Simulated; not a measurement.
Spin states of Al(Et)2 (C[CH2][Al][CH2]C). Each multiplicity (2, 4) was relaxed separately from this start (or a copy with other small noise):

```xyz
15

Al     0.6000     0.7868     0.2204
C      1.6247    -0.7758     1.1209
C      1.2470    -2.1786     0.5887
H      1.4355    -0.7882     2.2567
H      2.6610    -0.5907     0.9880
H      1.3758    -2.2219    -0.5080
H      0.2665    -2.4238     0.8146
H      1.8700    -2.9452     1.0308
C     -1.2456     0.7861    -0.4996
C     -1.5410     2.2130    -1.0906
H     -2.0105     0.5247     0.1587
H     -1.3557     0.0386    -1.3542
H     -0.8513     2.4418    -1.8566
H     -1.5106     2.9153    -0.2936
H     -2.5658     2.2180    -1.5762
```

Charge 0. Energies are electronic, without zero-point terms. Only these multiplicities were tried. The multiplicity alone is fixed; the spatial state is the one that the search reached.

Q: What spin state does PBE0/def2-TZVP (unrestricted) prefer here?

A: Doublet < quartet. The doublet lies lowest; the quartet follows 72.1 kcal/mol above it.

```csv
state,ΔE (kcal/mol),<S²>,point group,bonding,Hessian
doublet,0.0,0.75,C1,"same bonds, bent, 118°",minimum
quartet,72.1,3.76,C1,"same bonds, bent, 91°",minimum
```

- doublet: distances Al1–C2 1.986 Å, Al1–C9 1.983 Å; angles at Al1 118°.
- quartet: distances Al1–C2 2.161 Å, Al1–C9 2.190 Å; angles at Al1 91°.
